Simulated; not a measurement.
The input (input.yaml):

```yaml
crystal:
  periodic: [false, false, false]
  atoms:
    - { symbol: O, position_ang: [-0.850938, 0.482494, -1.69449] }
    - { symbol: As, position_ang: [-0.850809, 1.021438, 0.040744] }
    - { symbol: Si, position_ang: [0.572395, -0.741914, 0.817595] }
    - { symbol: H, position_ang: [-1.747731, 0.615679, -2.022556] }
    - { symbol: H, position_ang: [0.31645, 2.005735, -0.07245] }
    - { symbol: H, position_ang: [1.957391, -0.268333, 1.121896] }
    - { symbol: H, position_ang: [0.606707, -1.779426, -0.254927] }
    - { symbol: H, position_ang: [-0.003455, -1.335663, 2.064189] }
basis:
  gaussian: { orbitals: def2-SVP }
hamiltonian:
  xc: pbe0
  dispersion: d4
phonons: {}
```

Run as:

```bash
$ dft run input.yaml --threads 1 --pin off --max-ram 2048MiB --backend cpu --events-out ev --progress --plain --runs-dir out
```

Hardware: 1 thread of AMD EPYC 9R45 96-Core Processor (Zen 5) (shared host).

Q: Roughly how long does this run take, and how much memory?

A: 46 s, with a peak of 0.21 GiB, for 0 ionic steps.
